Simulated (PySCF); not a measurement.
Stretching ThS

Set-up: basis Th ANO-RCC-VDZP, S ANO-RCC-VDZP; spin-free X2C with a Gaussian nucleus; PySCF 2.14. Energies in eV from Th (6d2 7s2) + S in their ground configurations at the same level. State: singlet, about 0.2 electrons in the 5f shell (Mulliken).

Curves on a restricted Hartree–Fock reference rise too fast on stretching and do not dissociate correctly.

```csv
R (Å),RHF-CCSD(T),M06-L
2.037,,-4.375
2.131,-5.016,-5.514
2.226,-5.700,-6.146
2.297,-5.963,-6.373
2.368,-6.064,-6.443
2.439,-6.040,-6.391
2.534,-5.865,-6.182
2.652,-5.492,-5.771
2.794,-4.918,-5.156
2.984,,-4.259
```

Put a parabola through the three lowest points of the RHF-CCSD(T) curve and estimate Re, k and ωe (reduced mass 28.1 u; 1 eV/Å² = 0.16022 mdyn/Å; ωe = 1302.8·√(k/μ) cm⁻¹).

Through R = 2.297, 2.368, 2.439 Å the second-order coefficient is 12.4 eV/Å², so Re ≈ 2.390 Å, k ≈ 3.97 mdyn/Å and ωe ≈ 490 cm⁻¹. A polynomial fit of higher order to the unrounded RHF-CCSD(T) energies gives Re = 2.388 Å, k = 3.66 mdyn/Å, ωe = 470 cm⁻¹; anharmonicity and rounding make the difference.

The higher-order fit for each curve: RHF-CCSD(T): Re = 2.388 Å, ωe = 470 cm⁻¹, De = 6.07 eV; M06-L: Re = 2.370 Å, ωe = 480 cm⁻¹, De = 6.44 eV.

Correlated steps freeze 39 core orbitals. Correlated levels converge slowly with the basis: in double zeta they bind strong bonds too weakly, by up to about 1 eV, and carry superposition errors of some tenths. Spin–orbit coupling is left out, which matters for elements this heavy, above all for dissociation energies. Where the molecule has an RHF reference, its open-shell atoms are computed with UHF. The CCSD T1 diagnostic is raised, a sign that a single reference may not be enough here.
